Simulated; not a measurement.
A structure relaxed at PBE-D4/def2-SVP, charge 0, singlet:

```xyz
17

B     1.050    1.566    0.444
B    -1.279    0.152   -0.022
B    -0.667    1.833   -0.001
B     0.247    0.599   -0.833
C     1.160    0.042    0.547
C    -0.041   -0.710    0.293
Si   -0.023   -2.571   -0.041
H     2.136   -0.472    0.492
H     1.936    2.382    0.368
H    -2.340   -0.201   -0.476
H    -1.198    2.839   -0.398
H     0.545    0.502   -1.996
H    -1.020   -2.920   -1.108
H    -0.395   -3.284    1.231
H     1.356   -3.013   -0.458
H     0.036    2.098    1.131
H    -1.503    1.160    0.828
```

**Question.** Give its formula, name or SMILES.

**Answer.** nido-2,3-C2B4H8 (SiH3 for H, site c on C) (C₂H₁₀B₄Si).

**Question.** Summarise the bond lengths by kind (pairs closer than 1.2 times the sum of covalent radii, bridged metal pairs left out).

**Answer.** 5 × B–B 1.75 to 1.79 Å; 4 × B–C 1.53 to 1.75 Å; 1 × C–C 1.44 Å; 1 × C–Si 1.89 Å; 8 × B–H 1.20 to 1.36 Å; 3 × H–Si 1.50 to 1.51 Å; 1 × C–H 1.10 Å.

Another isomer (singlet) lies 0.04 eV lower at PBE0-D4/def2-TZVP; other spin states weren't run for this one.

The PBE-D4/def2-SVP relaxation behind this (17 atoms in its input) took 32 s of wall time on 4 threads of Arm Neoverse V1. Command: `dft run in.yaml --threads 4 --pin off --events-out ev --progress --plain --max-ram 4787MiB`. The host was shared, so the time is rough. The program was a development build.
